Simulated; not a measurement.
The first iterations of a band of C$_{2}$H$_{2}$I (5 atoms, charge 0, multiplicity 2).

All numbers below come from UKS PBE0-D4/def2-SVP.

```yaml
movable_images: 7
climbing_image: yes
spring: 5.0 eV/Å²
optimiser: quadratic models (default)
start_path: through a guess of the saddle point
force_threshold: 0.03 eV/Å
iteration_limit: 33
end_points: relaxed
```

Initial state:

```xyz
5
Properties=species:S:1:pos:R:3
C -0.747 -0.619 -0.286
C -0.007 0.431 -0.134
I 1.854 0.353 0.953
H -0.847 -1.678 -0.064
H -0.203 1.439 -0.510
```

Final state:

```xyz
5
Properties=species:S:1:pos:R:3
C -0.555 -0.189 -0.287
C 0.550 -0.389 0.399
I 2.132 0.739 1.012
H -1.243 -1.025 -0.463
H -0.833 0.790 -0.702
```

| iteration | highest image above the first end (eV) | largest band force component (eV/Å) |
| --- | --- | --- |
| 1 | 3.820 | 15.852 |
| 2 | 2.434 | 3.421 |
| 3 | 2.047 | 1.447 |
| 4 | 1.956 | 2.392 |
| 5 | 1.852 | 1.282 |
| 6 | 1.848 | 1.880 |
| 7 | 1.872 | 1.657 |
| 8 | 1.925 | 1.168 |
| 9 | 1.852 | 0.780 |
| 10 | 1.814 | 1.170 |
| 11 | 1.796 | 0.617 |

Q: Does the band converge within its limit, and where does its top end?

A: The run ended unconverged. It ended after 33 iterations with the highest image 1.761 eV above the first end. The band didn't meet its force threshold, so its energies are provisional: the largest band force was still 0.65 eV/Å, and over the last iterations the top stayed at 1.76 eV.

Time of the run: 33 min on 1 CPU thread of a shared host.
